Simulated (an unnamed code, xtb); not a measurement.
# Relative energy of two structures of C3H6B2O3

Structure X: `B[C@@H]1OC(=O)O[C@@H]1B`, a singlet. Structure Y: a singlet given by its coordinates. Both are isolated molecules in the gas phase, relaxed with B3LYP/def2-SVP; the shapes shown needn't be the lowest conformers.

X (Å):

```
atom    x (Å)    y (Å)    z (Å)
   C  -1.3583   0.5931   0.4292
   C   0.1563  -0.9065   1.2609
   C   0.0834   0.9696  -0.0528
   B  -2.0534   1.5753   1.4370
   B   0.3540   2.5096   0.0298
   O  -1.1519  -0.7356   0.9354
   O   0.5995  -1.8444   1.8413
   O   0.8783   0.1620   0.8313
   H  -2.1047   2.7428   1.1267
   H  -2.5582   1.1943   2.4583
   H  -2.0352   0.5377  -0.4474
   H   0.2348   0.5907  -1.0823
   H   0.9930   2.9788   0.9347
   H  -0.1178   3.2196  -0.8208
```

Y (Å):

```yaml
atoms:
  - { symbol: C, position_ang: [0.6625, 1.0127, 0.1255] }
  - { symbol: C, position_ang: [0.4439, 1.9780, 1.2765] }
  - { symbol: C, position_ang: [0.4906, -0.1444, 2.1880] }
  - { symbol: B, position_ang: [-0.5098, -0.0394, -0.2049] }
  - { symbol: B, position_ang: [1.3339, 1.1808, -1.2143] }
  - { symbol: O, position_ang: [0.2106, 1.1363, 2.4183] }
  - { symbol: O, position_ang: [0.4923, -1.0383, 2.9599] }
  - { symbol: O, position_ang: [0.8207, -0.3144, 0.8200] }
  - { symbol: H, position_ang: [-0.4525, -0.7541, -1.1659] }
  - { symbol: H, position_ang: [-1.5165, 0.0702, 0.4456] }
  - { symbol: H, position_ang: [1.1165, 2.2128, -1.8009] }
  - { symbol: H, position_ang: [1.9726, 0.2988, -1.7195] }
  - { symbol: H, position_ang: [1.3257, 2.6006, 1.4945] }
  - { symbol: H, position_ang: [-0.4318, 2.6268, 1.1334] }
```

Close contacts (Å): C1–C2 1.52, C1–B4 1.61, C1–B5 1.51, C1–O8 1.51, C2–O6 1.44, C3–O6 1.33, C3–O7 1.18, C3–O8 1.42, B4–O8 1.70, C2–H13 1.10, C2–H14 1.10, B4–H9 1.20, B4–H10 1.20, B5–H11 1.21, B5–H12 1.20.

Quicker runs give these differences E(Y) − E(X): GFN2-xTB −11.6 kcal/mol; HF/STO-3G −13.1 kcal/mol (at GFN2-xTB geometries); r2SCAN-D4/def2-SVP −5.0 kcal/mol (at GFN2-xTB geometries).

Problem. Estimate E(Y) − E(X) at the level CCSD(T)/def2-SVP + ΔMP2/def2-TZVPP.

Solution. Calculated at CCSD(T)/def2-SVP + ΔMP2/def2-TZVPP: E(Y) − E(X) = −5.9 kcal/mol, so structure Y lies lower.

How the difference moves with the method:

| level | geometry | E(Y) − E(X) (kcal/mol) | departure from the last row (kcal/mol) | job, with rough time for the two |
| --- | --- | --- | --- | --- |
| GFN2-xTB | GFN2-xTB | −11.6 | −5.7 | optimisation |
| HF/STO-3G | GFN2-xTB | −13.1 | −7.2 | single point, 1.9 s |
| r2SCAN-D4/def2-SVP | GFN2-xTB | −5.0 | +1.0 | single point, 11 s |
| B3LYP/def2-SVP | B3LYP/def2-SVP | −4.2 | +1.7 | optimisation, 5.1 min |
| HF/def2-SVP | B3LYP/def2-SVP | +6.4 | +12.3 | part of the CCSD(T) run |
| MP2/def2-SVP | B3LYP/def2-SVP | −6.9 | −1.0 | part of the CCSD(T) run |
| CCSD(T)/def2-SVP | B3LYP/def2-SVP | −5.9 | 0.0 | single point |
| CCSD(T)/def2-SVP + ΔMP2/def2-TZVPP | B3LYP/def2-SVP | −5.9 |  | single point, 3.9 min |

HF/def2-SVP puts the two in the other order. The largest departure from CCSD(T)/def2-SVP + ΔMP2/def2-TZVPP is that of HF/def2-SVP, 12.3 kcal/mol. The last row adds to CCSD(T) the change of the MP2 difference between the two basis sets, here 0.0 kcal/mol.

With thermal terms from frequencies at re-optimised GFN2-xTB minima (ideal gas, soft modes damped towards free rotors, one conformer each, 298.15 K, 1 atm): the zero-point term adds +1.9 kcal/mol; ΔH is −4.8 and ΔG −2.8 kcal/mol.

The correlated steps freeze 8 core orbitals. Mirror images aren't counted in ΔG. Run with the unnamed code, xtb 6.7.1; the last row on 2 threads of Intel(R) Xeon(R) Processor @ 2.50GHz (Skylake/Cascade Lake) on a shared host.
